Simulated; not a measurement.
Born–Oppenheimer molecular dynamics of BClFH₆NO₂ (12 atoms, charge 0, multiplicity 1). It starts from a rough guess of a transition structure, not a stationary point.

Theory: UKS PBE0/STO-3G.

```yaml
ensemble: NVE (velocity Verlet)
time_step: 0.5 fs
steps_asked: 150
starting_velocities_drawn_for: 300 K
seed: 892597
```

Frames 5 fs apart, positions in Å.

Velocities at 0 fs (Å/ps):

```
B -7.06 0.28 -1.08
Cl 0.97 0.80 2.48
O -4.83 1.74 -1.71
O 4.36 0.84 0.36
H 14.51 3.19 26.21
F 1.63 -7.45 -0.28
H 11.14 6.28 31.66
N 0.49 0.92 -2.91
H -13.95 14.80 -23.09
H 5.83 11.62 -27.38
H -2.56 20.50 -14.60
H -3.45 -0.74 -1.34
```

```xyz
12
Properties=species:S:1:pos:R:3 time_fs=0 energy_less_start_eV=0.000 T=300
B -0.310 -1.171 -0.410
Cl 1.738 -0.447 -0.457
O -0.502 -1.970 -1.466
O -0.578 -1.484 0.870
H -0.540 1.190 0.041
F -1.009 0.336 -0.671
H 1.273 1.016 0.396
N 0.335 1.884 0.771
H -0.377 -1.588 -2.332
H -0.774 -2.405 1.029
H 0.187 1.823 1.764
H 0.557 2.816 0.464
12
Properties=species:S:1:pos:R:3 time_fs=5 energy_less_start_eV=-0.606 T=766
B -0.347 -1.117 -0.427
Cl 1.742 -0.440 -0.443
O -0.530 -1.973 -1.484
O -0.558 -1.473 0.882
H -0.428 1.162 0.131
F -0.989 0.291 -0.662
H 1.105 1.224 0.592
N 0.347 1.853 0.735
H -0.427 -1.485 -2.390
H -0.762 -2.518 0.902
H 0.155 1.933 1.814
H 0.553 2.880 0.431
12
Properties=species:S:1:pos:R:3 time_fs=10 energy_less_start_eV=-0.619 T=775
B -0.373 -1.006 -0.459
Cl 1.740 -0.430 -0.427
O -0.565 -1.984 -1.510
O -0.550 -1.479 0.903
H -0.434 1.032 0.001
F -0.949 0.242 -0.634
H 1.353 1.156 0.632
N 0.331 1.835 0.715
H -0.463 -1.374 -2.332
H -0.674 -2.436 0.761
H 0.108 1.969 1.685
H 0.526 2.755 0.322
12
Properties=species:S:1:pos:R:3 time_fs=15 energy_less_start_eV=-0.730 T=856
B -0.367 -0.978 -0.459
Cl 1.736 -0.416 -0.410
O -0.597 -1.967 -1.522
O -0.546 -1.474 0.902
H -0.309 1.166 0.068
F -0.915 0.221 -0.610
H 1.202 1.165 0.543
N 0.333 1.778 0.676
H -0.510 -1.392 -2.331
H -0.575 -2.490 0.672
H -0.012 1.978 1.693
H 0.500 2.700 0.151
12
Properties=species:S:1:pos:R:3 time_fs=20 energy_less_start_eV=-1.021 T=1081
B -0.338 -1.055 -0.435
Cl 1.732 -0.398 -0.393
O -0.624 -1.925 -1.511
O -0.548 -1.476 0.872
H -0.505 1.090 0.049
F -0.898 0.244 -0.595
H 1.170 0.923 0.429
N 0.344 1.751 0.642
H -0.562 -1.449 -2.457
H -0.436 -2.487 0.745
H -0.046 1.932 1.570
H 0.464 2.616 0.080
12
Properties=species:S:1:pos:R:3 time_fs=25 energy_less_start_eV=-0.813 T=920
B -0.313 -1.130 -0.431
Cl 1.732 -0.383 -0.379
O -0.646 -1.880 -1.498
O -0.550 -1.496 0.842
H -0.474 1.124 0.147
F -0.899 0.264 -0.598
H 1.124 0.882 0.432
N 0.340 1.716 0.595
H -0.582 -1.498 -2.360
H -0.333 -2.454 0.947
H 0.045 1.955 1.588
H 0.504 2.618 0.094
12
Properties=species:S:1:pos:R:3 time_fs=30 energy_less_start_eV=-0.783 T=896
B -0.306 -1.121 -0.447
Cl 1.739 -0.375 -0.369
O -0.668 -1.871 -1.487
O -0.559 -1.530 0.836
H -0.523 1.024 0.021
F -0.911 0.258 -0.609
H 1.155 1.022 0.453
N 0.333 1.710 0.583
H -0.531 -1.360 -2.402
H -0.206 -2.456 1.195
H 0.288 1.977 1.615
H 0.612 2.612 0.091
12
Properties=species:S:1:pos:R:3 time_fs=35 energy_less_start_eV=-0.913 T=998
B -0.296 -1.067 -0.428
Cl 1.749 -0.375 -0.364
O -0.687 -1.880 -1.515
O -0.574 -1.565 0.853
H -0.466 1.101 0.045
F -0.940 0.222 -0.635
H 1.236 1.079 0.410
N 0.343 1.749 0.602
H -0.486 -1.288 -2.290
H -0.081 -2.310 1.181
H 0.417 1.960 1.600
H 0.657 2.571 0.072
12
Properties=species:S:1:pos:R:3 time_fs=40 energy_less_start_eV=-0.798 T=910
B -0.304 -1.039 -0.394
Cl 1.762 -0.382 -0.363
O -0.689 -1.887 -1.542
O -0.600 -1.576 0.872
H -0.461 1.170 0.155
F -0.973 0.185 -0.661
H 1.144 1.030 0.330
N 0.388 1.799 0.621
H -0.480 -1.259 -2.325
H 0.175 -2.290 1.046
H 0.373 1.991 1.701
H 0.587 2.693 0.047
12
Properties=species:S:1:pos:R:3 time_fs=45 energy_less_start_eV=-0.373 T=585
B -0.356 -1.055 -0.400
Cl 1.775 -0.392 -0.364
O -0.664 -1.881 -1.551
O -0.606 -1.590 0.896
H -0.569 1.113 0.109
F -0.999 0.174 -0.664
H 1.188 0.977 0.304
N 0.428 1.854 0.639
H -0.523 -1.293 -2.402
H 0.228 -2.140 0.868
H 0.281 2.022 1.609
H 0.456 2.748 0.162
12
Properties=species:S:1:pos:R:3 time_fs=50 energy_less_start_eV=-0.718 T=851
B -0.445 -1.099 -0.442
Cl 1.787 -0.405 -0.367
O -0.621 -1.870 -1.547
O -0.595 -1.595 0.901
H -0.307 1.215 0.095
F -1.021 0.196 -0.647
H 1.259 1.219 0.398
N 0.422 1.859 0.621
H -0.571 -1.355 -2.362
H 0.246 -2.174 0.935
H 0.207 2.025 1.696
H 0.413 2.866 0.209
12
Properties=species:S:1:pos:R:3 time_fs=55 energy_less_start_eV=-0.370 T=585
B -0.542 -1.117 -0.457
Cl 1.795 -0.414 -0.368
O -0.574 -1.886 -1.542
O -0.572 -1.593 0.881
H -0.293 1.115 -0.026
F -1.030 0.234 -0.612
H 1.500 1.233 0.396
N 0.396 1.882 0.612
H -0.611 -1.288 -2.421
H 0.178 -2.275 1.123
H 0.184 1.864 1.586
H 0.461 2.809 0.221
```

Of the whole run (75 fs, mean temperature of the second half 757 K): The conserved energy stayed within 1.2 meV per atom of its start (net change -0.59 meV per atom), so the integration is sound. The kinetic energy rose, since the run started high on the potential surface and went downhill. It ends in pieces (BFH2O2 + Cl + H4N), so much of that is their flight and rotation, not heat. A run of 0.075 ps of so small a system gives no equilibrium averages. The orbitals were unrestricted but ended closed-shell. Limits of this set-up: minimal basis.

Time of the run: 17 min on 1 thread of Arm Neoverse N1, on a shared host, peak memory 0.17 GiB.
